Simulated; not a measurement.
The gradient vanishes at this geometry of C2H11NSi2 (drawn as C[SiH2][SiH2]CN) (point group C1).

```xyz
16

C     -1.2007    -0.9108     1.7295
Si     0.3258    -1.4920     0.8033
Si     1.4556     0.3006    -0.2037
C      0.2022     1.5064    -0.9527
N     -0.7587     0.7856    -1.7820
H     -1.8851    -0.4149     1.0378
H     -1.7223    -1.7555     2.1850
H     -0.9379    -0.2069     2.5222
H     -0.0572    -2.4788    -0.2457
H      1.2570    -2.1932     1.7361
H      2.3113     1.0417     0.7686
H      2.3537    -0.2072    -1.2846
H     -0.3350     1.9618    -0.1134
H      0.7304     2.3270    -1.4626
H     -1.4423     1.4151    -2.1843
H     -0.2967     0.3210    -2.5535
```
Charge 0, spin multiplicity 1.

Q: Is this stationary point a minimum or a saddle point for PBE0/def2-TZVP, restricted as run? Give the evidence from the Hessian.

A: Minimum. Vibrational wavenumbers (cm⁻¹): 45, 68, 99, 165, 171, 254, 295, 383, 413, 492, 596, 627 (the lowest ones).
